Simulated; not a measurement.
Results of a calculation; reference values are marked as such.
All-electron atom: Bh II in [Rn] 5f14 6d4 7s2. Level of theory: scalar-relativistic Kohn-Sham, LDA (Slater exchange, VWN5 correlation), spin-polarised, spherical densities, point nucleus; open shells are filled with parallel spins first (spin-orbit coupling, left out, can overturn this in heavy ions) (a radial shooting solver on a logarithmic mesh with Libxc functionals).

Radial electron density D(r) = 4 pi r^2 rho(r):

| r (bohr) | D(r) (e/bohr) | spin D(r) |
|---|---|---|
| 0.0007524 | 39.38 | -0.00000560 |
| 0.0008759 | 46.31 | -0.00000680 |
| 0.001028 | 54.64 | -0.00000840 |
| 0.001197 | 63.59 | -0.0000104 |
| 0.001404 | 74.10 | -0.0000132 |
| 0.001635 | 85.05 | -0.0000168 |
| 0.001918 | 97.42 | -0.0000222 |
| 0.002233 | 109.7 | -0.0000295 |
| 0.002621 | 122.8 | -0.0000410 |
| 0.003051 | 134.8 | -0.0000572 |
| 0.00358 | 146.3 | -0.0000829 |
| 0.004168 | 155.3 | -0.000119 |
| 0.004891 | 161.9 | -0.000177 |
| 0.005694 | 164.8 | -0.000256 |
| 0.006682 | 163.9 | -0.000374 |
| 0.007779 | 159.5 | -0.000525 |
| 0.009129 | 152.3 | -0.000724 |
| 0.01063 | 145.1 | -0.000928 |
| 0.01247 | 140.0 | -0.00109 |
| 0.01452 | 140.6 | -0.00104 |
| 0.01704 | 149.4 | -0.000447 |
| 0.01984 | 165.6 | 0.00116 |
| 0.02328 | 187.9 | 0.00487 |
| 0.0271 | 208.0 | 0.0115 |
| 0.0318 | 220.1 | 0.0234 |
| 0.03702 | 217.8 | 0.0405 |
| 0.04344 | 202.2 | 0.0647 |
| 0.05058 | 183.7 | 0.0906 |
| 0.05935 | 174.5 | 0.114 |
| 0.0691 | 183.3 | 0.121 |
| 0.08108 | 204.7 | 0.102 |
| 0.09439 | 218.3 | 0.0575 |
| 0.1108 | 208.1 | 0.00262 |
| 0.129 | 178.3 | -0.0203 |
| 0.1513 | 150.4 | 0.0213 |
| 0.1762 | 147.4 | 0.113 |
| 0.2067 | 162.3 | 0.192 |
| 0.2407 | 165.9 | 0.171 |
| 0.2824 | 140.1 | 0.0601 |
| 0.3288 | 100.6 | -0.00190 |
| 0.3859 | 71.19 | 0.113 |
| 0.4492 | 64.23 | 0.336 |
| 0.5271 | 65.76 | 0.439 |
| 0.6137 | 61.64 | 0.262 |
| 0.7202 | 49.83 | -0.0294 |
| 0.8384 | 37.44 | -0.0365 |
| 0.9839 | 27.15 | 0.470 |
| 1.145 | 19.87 | 1.30 |
| 1.344 | 13.81 | 2.12 |
| 1.565 | 9.343 | 2.52 |
| 1.836 | 6.067 | 2.42 |
| 2.138 | 4.063 | 1.96 |
| 2.509 | 2.650 | 1.32 |
| 2.92 | 1.660 | 0.770 |
| 3.427 | 0.8883 | 0.356 |
| 3.99 | 0.4103 | 0.138 |
| 4.682 | 0.1443 | 0.0384 |
| 5.451 | 0.04139 | 0.00835 |
| 6.396 | 0.008156 | 0.00111 |
| 7.446 | 0.001249 | 0.0000933 |
| 8.738 | 0.0001163 | 0.00000135 |

D(r) has 5 maxima, at r = 0.00593, 0.0334, 0.0967, 0.229, 0.527 bohr, and minima at 0.0133, 0.0594, 0.165, 0.449 bohr, inside which lie 1.79, 10.58, 30.20, 63.17 electrons.

Run time: the run behind this needed 0.55 s of wall time on one thread (processor not recorded).
